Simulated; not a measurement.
PBE against PBE0 for H8O2Si3 (SMILES O[SiH2][SiH2][SiH2]O), multiplicity 1. Each level is taken at its own relaxed geometries (where no basis is named, def2-TZVP; DFT functionals carry a dispersion term only where D3 is named).

The structure compared is the lowest at PBE0 among those that both levels reach and that pass the checks made (modes over 15 cm⁻¹, clear bonding, no singlet with degenerate open orbitals and, where defined, T1 under 0.022 for singlets or 0.03 for open shells and <S²> within 0.1 of the pure value). Its geometry at PBE0:

```xyz
13

O     -0.6625    -1.3755     1.2029
Si     0.4697    -1.6998     0.0132
Si     0.4190     0.2040    -1.3542
Si    -0.1751     1.9615     0.0960
O     -1.3604     1.4265     1.1039
H     -0.8303    -2.0590     1.8543
H      0.1142    -2.9691    -0.6824
H      1.8097    -1.9001     0.6359
H     -0.5957     0.0041    -2.4266
H      1.7531     0.3881    -1.9915
H     -0.7008     3.1446    -0.6316
H      1.0506     2.3828     0.8360
H     -1.2917     0.4919     1.3440
```
Charge 0, spin multiplicity 1.

```tsv
quantity	PBE	PBE0	PBE − PBE0
O[SiH2][SiH2][SiH2]O (C1) above O[SiH2][SiH2][SiH2]O (C1) [sorted bond angles differing by up to 8°; O–Si–Si–Si torsions 60/178° against 30/42°] (kcal/mol)	3.5	3.6	-0.2
O[SiH2][SiH2][SiH2]O (C1) above O[SiH2][SiH2][SiH2]O (C1) [another conformation, O–Si–Si–Si torsions 52/175° against 30/42°] (kcal/mol)	3.4	3.4	+0.1
O[SiH2][SiH2][SiH2]O (C1) above O[SiH2][SiH2][SiH2]O (C1) [sorted bond angles differing by up to 8°; O–Si–Si–Si torsions 59/179° against 30/42°] (kcal/mol)	3.4	3.5	-0.2
mean O–H bond (Å)	0.975	0.963	+0.012
mean O–Si bond (Å)	1.679	1.660	+0.019
mean Si–H bond (Å)	1.500	1.490	+0.010
mean Si–Si bond (Å)	2.359	2.350	+0.009
highest mode (cm⁻¹)	3745	3905	-160
harmonic zero-point energy (kcal/mol)	48.90	50.68	-1.78
```

Energy differences are electronic, without zero-point terms. The ab initio and DFT runs are restricted. Only some starts were tried; other isomers or loose complexes may lie lower. Modes are matched by rank, not by symmetry. 

PBE0 is itself an approximate functional, so these are differences between two approximations. Differences are taken before rounding.
Bonds are judged by distance (1.2 times the sum of covalent radii, 1.32 for bridging hydrogen, 1.5 where pieces are held stiffly; atoms across a flat four-ring of two O, N, S or halogen bridges, and doubly bridged s-block atoms, are not joined).
